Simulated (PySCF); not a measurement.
Geometries of 2 isomers of C2H7GeNO, from PySCF, PBE0-D3(BJ)/def2-SVP geometry optimisation, gas phase. One conformer each, no zero-point energy, no frequencies.

**Question.** Which isomer lies lower at this level?
A.
```xyz
12
angstrom
C     -1.913    0.193    0.557
Ge    -0.507   -0.229   -0.715
C      1.179   -0.290    0.361
N      2.308    0.220   -0.189
O      1.143   -0.793    1.466
H     -2.911   -0.009    0.144
H     -1.856    1.249    0.855
H     -1.753   -0.431    1.449
H     -0.411    0.805   -1.863
H     -0.708   -1.624   -1.336
H      3.168    0.202    0.350
H      2.302    0.679   -1.088
```
B.
```xyz
12
angstrom
C     -1.642    0.308    0.747
C     -0.915   -0.864    0.150
O     -1.450   -1.917   -0.099
Ge     1.053   -0.675   -0.213
N      1.460    1.120   -0.310
H     -1.266    0.478    1.770
H     -1.414    1.228    0.187
H     -2.723    0.112    0.776
H      1.847   -1.239    0.981
H      1.375   -1.480   -1.490
H      1.320    1.543   -1.224
H      2.394    1.359    0.010
```

**Answer.** A. That is `[CH3][GeH2][C](N)=O`, 14.5 kcal/mol below the other.

| SMILES | atoms numbered as above | E (Eh) | relative (kcal/mol) | relative (kJ/mol) | dipole (D) |
| --- | --- | --- | --- | --- | --- |
| [CH3][GeH2][C](N)=O | [CH3:1][GeH2:2][C:3]([NH2:4])=[O:5] | -2286.50671 | 0.0 | 0.0 | 3.01 |
| C[C](=O)[GeH2][NH2] | [CH3:1][C:2](=[O:3])[GeH2:4][NH2:5] | -2286.48360 | 14.5 | 60.7 | 3.05 |

As drawn, the lower has a C(=O)–N unit, which the higher lacks.

Time and hardware: of two timed runs behind this (PBE0-D3(BJ)/def2-SVP geometry optimisation; inputs of 12 atoms), the shorter took 62 s of wall time and the longer 3.1 min, on one thread of Arm Neoverse N1 or Arm Neoverse V2. The hosts were shared with other jobs, which can slow a run.
